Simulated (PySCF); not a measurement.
## Electron correlation in Rn²⁺ (radon, charge +2)

[Xe] 4f14 5d10 6s2 6p4, high-spin 3P determinant. Calculation: PySCF 2.14, in ANO-RCC-VTZP; scalar relativity by spin-free X2C-1e. Frozen: [Xe] 4f14 5d10; 6 electrons correlated.

| level | correlation energy (mhartree) |
| --- | --- |
| CCSD | -96.55 |
| (T) | -2.30 |
| CCSD(T) | -98.85 |

Diagnostics: T1 = 0.0052, D1 = 0.0142, largest double amplitude 0.046.

Is a single reference adequate?

Yes, within this model without spin-orbit coupling: T1 lies below 0.03 and no double amplitude reaches 0.07.

Spin-orbit coupling is strong in this species, so the high-spin LS determinant is a model state.
